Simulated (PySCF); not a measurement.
C$_{2}$H$_{7}$OSi, charge -1, singlet, at a GFN2-xTB geometry (a state made from the parent by changing its charge); PySCF with HF/6-31G.

Input for PySCF:
```python
from pyscf import gto, scf

mol = gto.Mole()
mol.atom = '''
    C    -1.36098681   -1.08038058   -0.11998823
    Si   -0.04122075    0.31730496   -0.21530201
    C     1.61379526   -0.65273001   -0.05926929
    O    -0.22950357    1.48807850    0.76327942
    H    -1.20209821   -1.87808301   -0.84468734
    H    -1.38046650   -1.53667925    0.86893250
    H    -2.35273664   -0.66784443   -0.30067988
    H    -0.06055976    0.66044303   -1.68459379
    H     1.72141879   -1.09075650    0.93224576
    H     2.45565190    0.02340287   -0.20253480
    H     1.71505877   -1.45871655   -0.78514461
'''
mol.basis = '6-31g'
mol.charge = -1
mol.verbose = 4
mol.build()

mf = scf.RHF(mol)
mf.kernel()
mf.analyze()
```

What the program printed (banner, timings and long lists left out):

```
PySCF version 2.14.0

[INPUT] verbose = 4
[INPUT] num. atoms = 11
[INPUT] num. electrons = 42
[INPUT] charge = -1
[INPUT] spin (= nelec alpha-beta = 2S) = 0
[INPUT] symmetry False subgroup None
[INPUT] Mole.unit = angstrom
[INPUT] Symbol           X                Y                Z      unit          X                Y                Z       unit  Magmom
[INPUT]  1 C     -1.360986810000  -1.080380580000  -0.119988230000 AA   -2.571892330045  -2.041623406499  -0.226744892871 Bohr   0.0
[INPUT]  2 Si    -0.041220750000   0.317304960000  -0.215302010000 AA   -0.077895928149   0.599619472366  -0.406861832968 Bohr   0.0
[INPUT]  3 C      1.613795260000  -0.652730010000  -0.059269290000 AA    3.049631062521  -1.233480952185  -0.112002725697 Bohr   0.0
[INPUT]  4 O     -0.229503570000   1.488078500000   0.763279420000 AA   -0.433698891910   2.812060816854   1.442389060317 Bohr   0.0
[INPUT]  5 H     -1.202098210000  -1.878083010000  -0.844687340000 AA   -2.271636391730  -3.549062528099  -1.596227733487 Bohr   0.0
[INPUT]  6 H     -1.380466500000  -1.536679250000   0.868932500000 AA   -2.608703609137  -2.903902923802   1.642044445734 Bohr   0.0
[INPUT]  7 H     -2.352736640000  -0.667844430000  -0.300679880000 AA   -4.446027892829  -1.262043066516  -0.568202624367 Bohr   0.0
[INPUT]  8 H     -0.060559760000   0.660443030000  -1.684593790000 AA   -0.114441360569   1.248056447578  -3.183420894243 Bohr   0.0
[INPUT]  9 H      1.721418790000  -1.090756500000   0.932245760000 AA    3.253010058780  -2.061231053589   1.761689167187 Bohr   0.0
[INPUT] 10 H      2.455651900000   0.023402870000  -0.202534800000 AA    4.640509548268   0.044225014829  -0.382735302694 Bohr   0.0
[INPUT] 11 H      1.715058770000  -1.458716550000  -0.785144610000 AA    3.240991362833  -2.756574772870  -1.483708281078 Bohr   0.0

nuclear repulsion = 169.359763305504
number of shells = 36
number of NR pGTOs = 140
number of NR cGTOs = 54
basis = 6-31g
ecp = {}

******** <class 'pyscf.scf.hf.RHF'> ********
method = RHF
initial guess = minao
damping factor = 0
level_shift factor = 0
DIIS = <class 'pyscf.scf.diis.CDIIS'>
diis_start_cycle = 1
diis_space = 8
diis_damp = 0
SCF conv_tol = 1e-09
SCF conv_tol_grad = None
SCF max_cycles = 50
direct_scf = True
direct_scf_tol = 1e-13
Set gradient conv threshold to 3.16228e-05
Initial guess from minao.
init E= -443.651903959744
  HOMO = -0.296109569801754  LUMO = 0.114315140356089  gap/eV = 11.16823
cycle= 1 E= -443.345082427043  delta_E= 0.307  |g|=  0.8  |ddm|= 2.72
  HOMO = 0.0362987813484958  LUMO = 0.370459181733658  gap/eV = 9.09297
cycle= 2 E= -443.400580128214  delta_E= -0.0555  |g|= 0.703  |ddm|= 1.82
  HOMO = -0.143249897846933  LUMO = 0.380214406365626  gap/eV = 14.24419
cycle= 3 E= -443.49873271369  delta_E= -0.0982  |g|= 0.0419  |ddm|= 0.802
  HOMO = -0.155875584993067  LUMO = 0.38030638554803  gap/eV = 14.59025
cycle= 4 E= -443.499540782743  delta_E= -0.000808  |g|= 0.0115  |ddm|= 0.105
  HOMO = -0.15501009477406  LUMO = 0.382109578446517  gap/eV = 14.61577
cycle= 5 E= -443.499592284182  delta_E= -5.15e-05  |g|= 0.00276  |ddm|= 0.021
  HOMO = -0.154716330489128  LUMO = 0.381893704886738  gap/eV = 14.60190
cycle= 6 E= -443.499596078219  delta_E= -3.79e-06  |g|= 0.000753  |ddm|= 0.00638
  HOMO = -0.154834158660926  LUMO = 0.381879370230634  gap/eV = 14.60472
cycle= 7 E= -443.499596465763  delta_E= -3.88e-07  |g|= 0.000194  |ddm|= 0.00212
  HOMO = -0.154842225401344  LUMO = 0.381888115785243  gap/eV = 14.60518
cycle= 8 E= -443.499596498851  delta_E= -3.31e-08  |g|= 4.51e-05  |ddm|= 0.000665
  HOMO = -0.154846115442963  LUMO = 0.381889402764492  gap/eV = 14.60532
cycle= 9 E= -443.499596500773  delta_E= -1.92e-09  |g|= 9.35e-06  |ddm|= 0.000178
  HOMO = -0.154844111459811  LUMO = 0.38188959074715  gap/eV = 14.60527
cycle= 10 E= -443.499596500849  delta_E= -7.58e-11  |g|= 1.15e-06  |ddm|= 3.6e-05
  HOMO = -0.15484412232525  LUMO = 0.381889622871865  gap/eV = 14.60527
Extra cycle  E= -443.499596500851  delta_E= -2.61e-12  |g|= 4.88e-07  |ddm|= 3.16e-06
converged SCF energy = -443.499596500851
**** SCF Summaries ****
Total Energy =                        -443.499596500851339
Nuclear Repulsion Energy =             169.359763305503776
One-electron Energy =                 -956.666641537414307
Two-electron Energy =                  343.807281731059163
Two-electron Coulomb Energy =          385.565997837380394
DFT Exchange-Correlation Energy =      -41.758716106321231
HOMO-LUMO gap [eV] =                    14.605269130519018
**** MO energy ****
MO #1   energy= -68.5829943572269  occ= 2
MO #2   energy= -20.2295809019032  occ= 2
MO #3   energy= -11.0249737831239  occ= 2
MO #4   energy= -11.0249598117306  occ= 2
MO #5   energy= -5.94498435432533  occ= 2
MO #6   energy= -4.05225884793242  occ= 2
MO #7   energy= -4.04967506569541  occ= 2
MO #8   energy= -4.0491405731386   occ= 2
MO #9   energy= -0.985490733896752 occ= 2
MO #10  energy= -0.778192186616944 occ= 2
MO #11  energy= -0.753582870860886 occ= 2
MO #12  energy= -0.450438829991817 occ= 2
MO #13  energy= -0.390814989811195 occ= 2
MO #14  energy= -0.386737110199089 occ= 2
MO #15  energy= -0.371586849873904 occ= 2
MO #16  energy= -0.369347476304041 occ= 2
MO #17  energy= -0.27191583484531  occ= 2
MO #18  energy= -0.265933799123899 occ= 2
MO #19  energy= -0.232909620937551 occ= 2
MO #20  energy= -0.155677671498773 occ= 2
MO #21  energy= -0.15484412232525  occ= 2
MO #22  energy= 0.381889622871865  occ= 0
MO #23  energy= 0.396985844812281  occ= 0
MO #24  energy= 0.408355519825631  occ= 0
MO #25  energy= 0.440235667536961  occ= 0
MO #26  energy= 0.44660673409017   occ= 0
MO #27  energy= 0.485358369164227  occ= 0
MO #28  energy= 0.487345883610085  occ= 0
MO #29  energy= 0.487805342263859  occ= 0
 ** Mulliken pop on meta-lowdin orthogonal AOs  **
 ** Mulliken pop  **
 ** Mulliken atomic charges  **
charge of    0C =     -0.60008
charge of    1Si =      1.03532
charge of    2C =     -0.60008
charge of    3O =     -1.05091
charge of    4H =      0.07171
charge of    5H =      0.07924
charge of    6H =      0.08189
charge of    7H =     -0.24997
charge of    8H =      0.07924
charge of    9H =      0.08189
charge of   10H =      0.07171

WARN: System has nonzero charge -1; the dipole moment is origin-dependent.
Location of origin: [0. 0. 0.]

Dipole moment(X, Y, Z, Debye):  0.72896, -4.81997, -1.76620
```
